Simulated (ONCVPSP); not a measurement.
## Plane-wave convergence, ONCV potential for hydrogen

* Element: H
* Generator: ONCVPSP 4.0.1
* Type: optimised norm-conserving Vanderbilt (ONCV)
* Functional: LDA (Perdew-Wang 92)
* Relativity: scalar-relativistic
* Frozen core: none
* Valence charge: 1
* Reference configuration: 1s1
* Partial waves: 1s: rc 1.00 bohr, ncon 4, nbas 9, qcut 8 1/bohr, 2 projectors, debl 0.6 Ha
* Local potential: polynomial inside 1.00 bohr (lpopt 5, dvloc0 3 Ha)
* Core correction: none

**Question.** For each optimised wave give the share of its norm inside rc, the residual kinetic energy above qcut (Ha) and the cutoffs (Ha) for errors of 10, 1, 0.1 and 0.01 mHa per electron.

**Answer.**

| wave | norm inside rc | residual KE | 10 mHa | 1 mHa | 0.1 mHa | 0.01 mHa |
| --- | --- | --- | --- | --- | --- | --- |
| 1s | 0.282 | 1.9e-05 | 8.6 | 17.9 | 26.2 | 47.6 |
| s projector 2 | 0.125 | 1.3e-05 | 7.2 | 16.4 | 25.3 | 33.0 |

The occupied waves need 18 Ha and 26 Ha for 1 and 0.1 mHa.

Cost: the ONCVPSP run behind this took 0.91 s of wall time on one thread (processor not recorded).
